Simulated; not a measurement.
Which is lower?

The two ends of one reaction step of CH₅BO₃, singlet (PBE0-D4/def2-TZVP).

A:

| atom | x (Å) | y (Å) | z (Å) |
| --- | --- | --- | --- |
| B1 | -2.1502 | -0.1038 | -0.0578 |
| O2 | 1.2236 | 0.0456 | 0.0214 |
| C3 | 2.4200 | 0.1242 | 0.0710 |
| H4 | -3.3448 | -0.1509 | -0.0809 |
| O5 | -1.5263 | 0.6674 | -0.9903 |
| O6 | -1.5043 | -0.8247 | 0.8997 |
| H7 | 2.9885 | 0.7454 | -0.6436 |
| H8 | 3.0036 | -0.4211 | 0.8338 |
| H9 | -0.5653 | 0.6585 | -0.9127 |
| H10 | -0.5447 | -0.7406 | 0.8594 |

B:

```
10
angstrom
B -0.6020 -0.6035 -0.1613
O 0.3845 -0.2009 0.6853
C 1.1078 0.9845 0.4227
H 0.4459 1.8541 0.3958
O -0.9056 0.1299 -1.2726
O -1.2942 -1.7537 0.1047
H 1.6363 0.9218 -0.5322
H 1.8338 1.1118 1.2259
H -1.6181 -0.2672 -1.7780
H -0.9883 -2.1769 0.9098
```

Computed with an electronic-structure code (basis: def2-TZVPP); correlated methods freeze the cores. B3LYP uses VWN-RPA correlation.

(1) Which structure is lower at CCSD(T), and by how much? (An estimate is asked for; the value comes from the calculation.)

No T1 diagnostic of these runs exceeds 0.015.

Answers

(1) Computed: B, by 49.10 kcal/mol (electronic energy, against the other). By their contacts, A is a complex of BH₃O₂ ([OH][BH][OH]) + CH₂O ([CH2][O]) and B is CH₅BO₃ ([CH3][O][B]([OH])[OH]).

All methods give the same order:

```tsv
method	E(B) − E(A) (kcal/mol)
SPW92	-57.85
PBE-D4	-48.19
BLYP-D4	-43.97
r2SCAN-D4	-52.10
B97M-V	-51.08
PBE0-D4	-52.43
B3LYP-D4	-48.06
r2SCAN0-D4	-54.82
BHLYP-D4	-52.02
CAM-B3LYP-D4	-50.72
wB97X-V	-50.64
wB97M-V	-50.40
B2PLYP	-47.95
PBE-QIDH	-53.81
RPA on PBE	-45.81
HF	-48.85
MP2	-50.57
CCSD	-49.99
CCSD(T)	-49.10
```

Labels in which every atom is bracketed show which atoms are joined, not bond orders.

For scale, one of the runs: CCSD(T)/def2-TZVPP, 225 basis functions, launched by `dft run in.yaml --threads 4 --pin off --events-out ev --progress --plain --max-ram 9574MiB`. Hardware: 4 CPU threads of an AMD EPYC, shared host. Wall time 3.1 min; peak host memory 4 GiB.
